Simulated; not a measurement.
The berkelium ion Bk2+, configuration [Rn] 5f9. Calculated with a radial shooting solver on a logarithmic mesh with Libxc functionals: scalar-relativistic Kohn-Sham, BLYP, spin-unpolarised, spherical densities, finite nucleus; Fermi nuclear charge, rms radius 5.82 fm (estimated from 0.836 A^(1/3) + 0.57 fm).

Unscreened Slater integrals over Kohn-Sham orbitals (eV).

F0(5f,5f): 20.384
F2(5f,5f): 9.9260
F4(5f,5f): 6.4202
F6(5f,5f): 4.6927
F0(5f,6p): 16.403
F2(5f,6p): 7.2435
G2(5f,6p): 4.9225
G4(5f,6p): 3.5838
F0(5f,6s): 19.086
G3(5f,6s): 6.0345
F0(5f,5d): 24.238
F2(5f,5d): 11.318
F4(5f,5d): 7.2579
G1(5f,5d): 13.391
G3(5f,5d): 8.2608
G5(5f,5d): 5.8915
F0(6p,6p): 14.631
F2(6p,6p): 7.9754
F0(6p,6s): 16.119
G1(6p,6s): 9.8489
F0(6p,5d): 17.976
F2(6p,5d): 5.7896
G1(6p,5d): 1.6366
G3(6p,5d): 1.5656
F0(6s,6s): 18.408
F0(6s,5d): 21.732
G2(6s,5d): 3.6980
F0(5d,5d): 30.974
F2(5d,5d): 16.381
F4(5d,5d): 11.171

Derived for the open shells (J is the average intra-shell exchange parameter used in DFT+U). 5f: F4/F2 = 0.647, F6/F2 = 0.473, J = (286 F2 + 195 F4 + 250 F6)/6435 = 0.8180 eV.

Cost: the run behind this took 0.18 s of wall time on one thread (processor not recorded).
